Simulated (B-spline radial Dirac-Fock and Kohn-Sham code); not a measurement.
**Auger decay of the M2 hole in Rn⁺**

System: Rn⁺, configuration [Xe] 4f14 5d10 6s2 6p5.

Input of the calculation (task.json; shells as n, l, electrons):

```json
{"items": [{
  "Z": 86,
  "q": 1,
  "cfg": [[1, 0, 2], [2, 0, 2], [2, 1, 6], [3, 0, 2], [3, 1, 6], [3, 2, 10], [4, 0, 2], [4, 1, 6], [4, 2, 10], [4, 3, 14], [5, 0, 2], [5, 1, 6], [5, 2, 10], [6, 0, 2], [6, 1, 5]],
  "A": 222,
  "rrms": 5.6915,
  "do": ["binding", "quiet", "decay"],
  "holes": ["K", "L1", "L2", "L3", "M1", "M2", "M3", "M4", "M5", "N1", "N2", "N3", "N4", "N5", "N6", "N7"]
}]}
```

Launch: `python xray_run.py task.json out`

Level of theory: independent-particle rates on relativistic LDA orbitals of the hole state (multipoles up to L = 3, Coulomb Auger matrix elements, transition energies from Dirac-Fock); a radial finite-basis atomic code. Kinetic energies are configuration averages from the vacuum level; the two-hole energies are estimated from single-hole states.

```
transition  kinetic energy (eV)  width (meV)  share (%)
   M2-M3N5                28.72          224        1.6
   M2-M5N1                111.8          124        0.9
   M2-M4N2                127.6          813        5.9
   M2-M5N2                255.0          907        6.6
   M2-M4N3                287.7          680        4.9
   M2-M3N6                334.0          482        3.5
   M2-M3N7                341.9          419        3.0
   M2-M5N3                416.1         75.5        0.5
   M2-M4N4                521.1          286        2.1
   M2-M4N5                549.7          390        2.8
   M2-M4N6                857.9         2530       18.4
   M2-M4N7                863.4         3950       28.7
   M2-M4O1                886.8          181        1.3
   M2-M4O2                941.8          144        1.0
   M2-M4O3                    –          133        1.0
   M2-M5N6                984.0          118        0.9
   M2-M5N7                992.6         74.9        0.5
   M2-M5O2               1069.7          124        0.9
   M2-N2N3               2354.6          141        1.0
   M2-N2N4               2591.0          143        1.0
   M2-N2N5               2615.6          227        1.6
   M2-N2N6               2922.4         91.0        0.7
   M2-N2N7               2927.7          151        1.1
   M2-N6N7               3653.6          154        1.1
```

A dash stands for an energy that rests on an unreliable hole state.

Coster-Kronig rates are the weakest part of this model and often come out 1.5 to 2.5 times too large. The listed channels hold 91 % of the non-radiative rate. Summed by principal shells, of 13.8 eV in all: MMN 80.9 %, MNN 9.0 %, MMO 7.0 %, MNO 2.0 %, MMP 0.7 %.
